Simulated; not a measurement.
Minus the highest occupied eigenvalue as an estimate of the ionisation energy, Po80+ to Po83+. The LB94 potential has the -1/r tail that LDA and GGA lack but no energy functional. Method: Dirac Kohn-Sham, LB94 model potential, spin-unpolarised, spherical densities, finite nucleus; Fermi nuclear charge, rms radius 5.5628 fm; computed with a radial shooting solver on a logarithmic mesh with Libxc functionals.

species  configuration   HOMO  -e(HOMO) (eV)  <r> (bohr)  IE, NIST (eV)    kind
Po80+         [He] 2s2  2s1/2          26046      0.0621          25990  theory
Po81+         [He] 2s1  2s1/2          26417      0.0619        26390.4  theory
Po82+             [He]  1s1/2         105306      0.0155       105064.3  theory
Po83+              1s1  1s1/2         106781      0.0154       106983.4  theory

Reference values: NIST Atomic Spectra Database (exp. = measured, semi-emp. = semi-empirical, theory = theoretical value adopted there). Spin polarisation and multiplet splitting are left out.

Beside tabulated values, note that spin-unpolarised runs miss the spin-polarisation part of the exchange energy of open shells.

Cost: 4 timed runs behind this took 0.01 to 0.02 s of wall time each, on one thread (processor not recorded).
